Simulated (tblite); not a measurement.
Compound: C4H5F3.
Numbering: `[F:1][C:2]([F:3])([F:4])[CH:5]1[CH2:6][CH2:7]1` (hydrogens: H8 on C5; H9, H10 on C6; H11, H12 on C7)

Computed with GFN2-xTB (tblite), gas phase: Langevin dynamics at 300 K from the optimised GFN2-xTB geometry, time step 0.5 fs, friction 0.01 fs⁻¹, 2000 steps.

Start geometry:
```
atom  x, y, z in Å
F1      1.293    0.302    1.460
C2      1.411    0.087    0.143
F3      2.111    1.125   -0.351
F4      2.204   -0.992    0.004
C5      0.093   -0.088   -0.549
C6     -1.026   -0.773    0.181
C7     -1.090    0.699   -0.065
H8      0.221   -0.259   -1.610
H9     -0.832   -1.114    1.187
H10    -1.666   -1.427   -0.389
H11    -0.943    1.365    0.772
H12    -1.776    1.073   -0.808
```

The statistics below take the 31 frames saved every 25 fs from 250 to 1000 fs; their kinetic temperature (all 3N coordinates) averages 301 K.

Q: Give the mean, spread and extremes of the bond lengths.

A: 
| bond | start (Å) | mean (Å) | standard deviation (Å) | shortest (Å) | longest (Å) |
| --- | --- | --- | --- | --- | --- |
| F1–C2 | 1.340 | 1.350 | 0.025 | 1.307 | 1.397 |
| C2–F3 | 1.346 | 1.349 | 0.028 | 1.294 | 1.418 |
| C2–F4 | 1.346 | 1.351 | 0.030 | 1.276 | 1.407 |
| C2–C5 | 1.499 | 1.506 | 0.028 | 1.457 | 1.566 |
| C5–C6 | 1.502 | 1.506 | 0.036 | 1.441 | 1.601 |
| C6–C7 | 1.494 | 1.499 | 0.034 | 1.453 | 1.576 |
| C5–C7 | 1.501 | 1.512 | 0.046 | 1.448 | 1.639 |
| C5–H8 | 1.082 | 1.087 | 0.024 | 1.040 | 1.164 |
| C6–H9 | 1.079 | 1.080 | 0.022 | 1.036 | 1.127 |
| C6–H10 | 1.079 | 1.084 | 0.030 | 1.016 | 1.168 |
| C7–H11 | 1.079 | 1.087 | 0.024 | 1.039 | 1.132 |
| C7–H12 | 1.078 | 1.082 | 0.020 | 1.038 | 1.136 |

Q: Give the same statistics for bond angles, one of each kind among heavy atoms.

A: 
| angle | start (°) | mean (°) | standard deviation (°) | smallest (°) | largest (°) |
| --- | --- | --- | --- | --- | --- |
| F1–C2–F3 | 106.4 | 106.4 | 3.7 | 96.2 | 113.5 |
| F1–C2–C5 | 113.3 | 113.0 | 3.4 | 106.3 | 123.0 |
| F3–C2–C5 | 112.2 | 111.2 | 2.8 | 106.6 | 118.9 |
| C2–C5–C6 | 118.9 | 120.0 | 3.6 | 113.3 | 127.6 |
| C6–C5–C7 | 59.7 | 59.6 | 1.7 | 55.4 | 63.0 |
| C5–C6–C7 | 60.2 | 60.4 | 2.6 | 54.4 | 66.2 |

Q: How far does each atom move about its mean position (frames aligned on the start, all atoms weighted alike), and what rms force does it feel?

A: 
```
atom  rms displacement (Å)  rms force (eV/Å)
  F1                  0.52              0.99
  C2                  0.05              1.66
  F3                  0.51              1.06
  F4                  0.53              1.02
  C5                  0.07              1.94
  C6                  0.07              2.17
  C7                  0.07              1.94
  H8                  0.13              0.81
  H9                  0.16              0.85
 H10                  0.13              1.03
 H11                  0.17              0.98
 H12                  0.12              0.84
```

The displacements run from 0.05 to 0.53 Å, the largest at F4.

Q: Follow the torsion F1–C2–C5–C6 through every second one of these frames.

A: 
| t (fs) | F1–C2–C5–C6 (°) |
| --- | --- |
| 250 | -77 |
| 300 | -83 |
| 350 | -87 |
| 400 | -100 |
| 450 | -93 |
| 500 | -104 |
| 550 | -116 |
| 600 | -112 |
| 650 | -117 |
| 700 | -116 |
| 750 | -118 |
| 800 | -124 |
| 850 | -150 |
| 900 | -169 |
| 950 | -156 |
| 1000 | -156 |

Largest departure from the start value over all these frames: F1–C2–C5–C6 134° (start -35°).

Q: How widely does the potential energy scatter, against a harmonic estimate?

A: Mean 0.40 eV above the start, standard deviation 0.116 eV, range 0.16 to 0.65 eV. For 30 classical harmonic modes at 300 K the canonical values are 30kT/2 = 0.39 eV and kT·√(30/2) = 0.100 eV.

The run is classical and short, so these are rough statistics of one trajectory.

What follows is the cost of the whole dynamics run. Hardware: one thread of an Intel Xeon Platinum 8559C (shared host). Cost: 6.9 s wall, 0.18 GiB resident at most.
